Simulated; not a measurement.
One change: `[SH][Mg][Cl]` becomes `[SH][Zn][Cl]`.

PBE0-D4/def2-TZVP geometries, multiplicity 1. Each molecule was computed in one conformer, which needn't be the lowest.

Outer-core shells of Mg are correlated without core-valence functions. Scalar relativity is left out up to krypton.

| property | `[SH][Mg][Cl]` |
| --- | --- |
| HOMO–LUMO gap (PBE/def2-TZVPP) / eV | 3.95 |
| HOMO energy (ωB97M-V/def2-TZVPP) / eV | -9.64 |
| LUMO energy (B3LYP/def2-TZVPP) / eV | -1.90 |
| vertical ionisation energy (CCSD(T)/def2-TZVPP) / eV | 9.78 |
| HOMO energy (PBE0/def2-TZVPP) / eV | -7.46 |
| HOMO–LUMO gap (PBE0/def2-TZVPP) / eV | 5.84 |

(1) What does the change do to each property? (Estimate.)

Answers

(1) Computed: 
| property | `[SH][Zn][Cl]` | shift |
| --- | --- | --- |
| HOMO–LUMO gap (PBE/def2-TZVPP) / eV | 4.36 | 0.41 |
| HOMO energy (ωB97M-V/def2-TZVPP) / eV | -9.92 | -0.28 |
| LUMO energy (B3LYP/def2-TZVPP) / eV | -1.60 | 0.30 |
| vertical ionisation energy (CCSD(T)/def2-TZVPP) / eV | 10.02 | 0.24 |
| HOMO energy (PBE0/def2-TZVPP) / eV | -7.74 | -0.28 |
| HOMO–LUMO gap (PBE0/def2-TZVPP) / eV | 6.45 | 0.61 |

With PBE0 the HOMO falls by 0.28 eV and the LUMO rises by 0.33 eV, so the gap widens by about 0.61 eV. PBE moves the HOMO by -0.26 eV and ωB97M-V by -0.28 eV.

B3LYP here is the variant with VWN-RPA as its local correlation; programs differ in this.

Wall times of runs on species here (4 atoms): PBE0-D4/def2-TZVPP single point (2 runs), 0.75 to 1.2 s each; PBE0-D4/def2-TZVP vibrational analysis (2 runs), 15 to 20 s each. They ran on 2 to 4 threads of Arm Neoverse V2 (where recorded). Some hosts were shared, so the times are rough. The program was a development build.
